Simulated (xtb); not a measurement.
xtb input (GFN1-xTB):

```bash
xtb mol.xyz --gfn 1 --opt tight --chrg 0 --uhf 1
```
mol.xyz:
```
2

Pb    -0.00000000    -0.00000000    -0.78916918
Br     0.00000000     0.00000000     1.84891064
```

End of the output:

```
         :::::::::::::::::::::::::::::::::::::::::::::::::::::
         ::                     SUMMARY                     ::
         :::::::::::::::::::::::::::::::::::::::::::::::::::::
         :: total energy              -5.491872048051 Eh    ::
         :: gradient norm              0.000074104297 Eh/a0 ::
         :: HOMO-LUMO gap              0.000000000000 eV    ::
         ::.................................................::
         :: SCC energy                -5.495112554167 Eh    ::
         :: -> electrostatic           0.020260706338 Eh    ::
         :: repulsion energy           0.003679986951 Eh    ::
         :: dispersion energy         -0.000439480835 Eh    ::
         :: halogen bond corr.         0.000000000000 Eh    ::
         :: add. restraining           0.000000000000 Eh    ::
         :: total charge               0.000000000000 e     ::
         :::::::::::::::::::::::::::::::::::::::::::::::::::::

           -------------------------------------------------
          |                Property Printout                |
           -------------------------------------------------

    * Orbital Energies and Occupations

         #    Occupation            Energy/Eh            Energy/eV
      -------------------------------------------------------------
         1        2.0000           -0.6117240             -16.6459
         2        2.0000           -0.5835843             -15.8801
         3        2.0000           -0.3581913              -9.7469
         4        2.0000           -0.3472512              -9.4492
         5        2.0000           -0.3472512              -9.4492
         6        0.5000           -0.2269684              -6.1761 (HOMO)
         7        0.5000           -0.2269684              -6.1761 (LUMO)
         8                         -0.1027904              -2.7971
         9                          0.0095730               0.2605
        10                          0.0095730               0.2605
        11                          0.0294716               0.8020
        12                          0.0294716               0.8020
        13                          0.1264579               3.4411
      -------------------------------------------------------------
                  HL-Gap            0.0000000 Eh            0.0000 eV
             Fermi-level           -0.2570391 Eh           -6.9944 eV

  Mulliken/CM5 charges         n(s)   n(p)   n(d)
     1Pb    0.27516  0.27855   1.986  1.739  0.000
     2Br   -0.27516 -0.27855   1.962  5.302  0.011

Wiberg/Mayer (AO) data.
largest (>0.10) Wiberg bond orders for each atom

 ---------------------------------------------------------------------------
     #   Z sym  total        # sym  WBO       # sym  WBO       # sym  WBO
 ---------------------------------------------------------------------------
     1  82 Pb   1.111 --     2 Br   1.111
     2  35 Br   1.111 --     1 Pb   1.111
 ---------------------------------------------------------------------------

Topologies differ in total number of bonds
Writing topology from bond orders to xtbtopo.mol

 dipole moment from electron density (au)
     X       Y       Z
   0.0000  -0.0000  -1.8013  total (Debye):    4.579

           -------------------------------------------------
          |                Geometry Summary                 |
           -------------------------------------------------

      molecular mass/u    :      287.1204358
   center of mass at/Å    :        0.0000000       0.0000000      -0.0563180
  moments of inertia/u·Å² :        0.0000000E+00   0.4031273E+03   0.4031273E+03
rotational constants/cm⁻¹ :             Infinity   0.4181715E-01   0.4181715E-01

optimized geometry written to: xtbopt.xyz

           -------------------------------------------------
          | TOTAL ENERGY               -5.491872048051 Eh   |
          | GRADIENT NORM               0.000074104297 Eh/α |
          | HOMO-LUMO GAP               0.000000000000 eV   |
           -------------------------------------------------

------------------------------------------------------------------------
Note: The following floating-point exceptions are signalling: IEEE_DIVIDE_BY_ZERO IEEE_DENORMAL
normal termination of xtb
------------------------------------------------------------------------
 total:
 SCF:
 ANC optimizer:
```
